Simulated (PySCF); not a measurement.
## Correlation energy of Po⁶⁵⁺ (polonium, charge +65)

[Ar] 3d1, 2D determinant. Computed with PySCF 2.14 in an uncontracted even-tempered set (16 s from 19 bohr⁻², ratio 2.5; 10 p from 25 bohr⁻², ratio 2.5; 7 d from 25 bohr⁻², ratio 2.5; 4 f from 86 bohr⁻², ratio 2.7; 3 g from 130 bohr⁻², ratio 2.7), with the non-relativistic Hamiltonian (point nucleus). Frozen: [Ne]; 9 electrons correlated; the 26 highest virtual orbitals of each spin left out.

MP2 pair energies summed by pair of shells (mhartree):

```csv
pair,energy,share (%)
3p-3p,-468.01,76.8
3p-3d,-56.20,9.2
3s-3p,-53.77,8.8
3s-3s,-18.64,3.1
3s-3d,-12.72,2.1
```

Total MP2 correlation energy: -609.34 mhartree.

At this charge a non-relativistic calculation is a model, useful for the Z dependence of the correlation energy.
